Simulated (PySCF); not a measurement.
# Distorted geometries of [Ra(CN)3]−

[Ra(CN)3]− (singlet). PySCF 2.14.0, RKS TPSS, Ra CRENBL with ECP78, C def2-SVP, N def2-SVP; non-relativistic Hamiltonian with scalar-relativistic core potentials where named; density fitting; no spin-orbit coupling. Relaxed geometry:

```xyz
7

Ra    0.0000    0.0000    0.0000
C     2.8653    0.0000    0.0000
N     4.0461    0.0000    0.0000
C    -1.4327    2.4814    0.0000
N    -2.0231    3.5040    0.0000
C    -1.4327   -2.4814    0.0000
N    -2.0231   -3.5040    0.0000
```

Task: Order these distorted geometries by energy above the relaxed one, lowest first.
A.
```xyz
7

Ra    0.0952    0.0907    0.0576
C     2.8082    0.0652   -0.0401
N     3.9238    0.0690   -0.0805
C    -1.4515    2.4586   -0.0198
N    -1.9551    3.5052   -0.0404
C    -1.4613   -2.6403    0.0894
N    -1.9592   -3.5484    0.0337
```
B.
```xyz
7

Ra   -0.0386   -0.0074    0.0514
C     2.9024   -0.0320   -0.0073
N     4.0788    0.0142    0.0091
C    -1.4253    2.4990    0.0401
N    -2.0290    3.5403   -0.0590
C    -1.4561   -2.4765   -0.0199
N    -2.0322   -3.5377   -0.0144
```
C.
```xyz
7

Ra   -0.0321   -0.0177   -0.0231
C     2.8089   -0.0399   -0.0388
N     4.0285    0.1218    0.0458
C    -1.3936    2.4032   -0.0346
N    -2.0082    3.4969    0.0817
C    -1.3674   -2.5213   -0.0276
N    -2.0361   -3.4431   -0.0034
```

Result: B (0.09 eV), C (0.56 eV), A (2.05 eV).

Task: Which forces (eV/Å) act in the one that lies 0.56 eV up?

Result: 
```
Ra   0.27 -0.35  0.00
C    4.87  0.70  0.34
N   -4.76 -0.66 -0.34
C   -3.51  6.21  0.62
N    3.26 -5.80 -0.62
C    2.93  4.18 -0.11
N   -3.05 -4.28  0.11
```
Forces carry noise of the integration grid, about 0.01 to 0.03 eV/Å.

No frequency check is given that shows the relaxed geometry to be a minimum.

Cost: 4 timed runs behind this (inputs of 7 atoms) needed 3.3 to 18 s of wall time each, on 2 threads of AMD EPYC 9R45 (Zen 5). The hosts were shared with other jobs.
